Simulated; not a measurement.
Reaction (ligand exchange at the Al–C bond): `FC#[C][AlH2]` + `N=CO` → `N=C[O][AlH2]` + `C#CF`

Isolated molecules relaxed with PBE0-D4/def2-TZVP; ΔE leaves out vibrations. CCSD(T)/CBS adds triple-zeta CCSD(T) − MP2 to the extrapolated MP2 energy (def2 sets, frozen cores). This one scheme is used for every species. Functionals use def2-TZVPP. One conformer a species, not always the lowest.

(1) Is it downhill or uphill in electronic energy at CCSD(T)/CBS, and by how much? (Estimate.)

(2) What do these levels give: PBE-D4, revPBE-D4, r2SCANh-D4, BLYP, MP2/def2-QZVPP, SCS-MP2/def2-QZVPP? (An estimate is asked.)

Largest T1 diagnostic among the species: 0.015.

Results:

(1) The calculation gave: Downhill: ΔE = -0.49 eV.

(2) Computed: PBE-D4 -0.39, revPBE-D4 -0.39, r2SCANh-D4 -0.42, BLYP -0.47, MP2/def2-QZVPP -0.48, SCS-MP2/def2-QZVPP -0.50 eV.

Leaving LDA and LC-ωPBE aside and taking each functional with its dispersion term where it has one, the values, not all of them listed here, spread over 0.15 eV, from CAM-B3LYP-D4 to revPBE-D4. LDA lies −0.05 eV from PBE without D4. In def2-TZVPP, CCSD(T) changes the Hartree–Fock value by +0.03 eV (the triples alone add +0.02 eV) and MP2 changes it by +0.04 eV.

Wall times of runs on species here (4 to 8 atoms): revPBE-D4/def2-TZVPP single point (4 runs), 0.75 to 2.1 s each on 2 threads; CCSD(T)/def2-QZVPP single point (2 runs), 16 s to 9.2 min each on 2 threads, plus one NVIDIA H100 GPU for one of the runs. They ran on various AMD EPYC and Arm Neoverse processors. The hosts and some GPUs were shared, and the program was a development build.
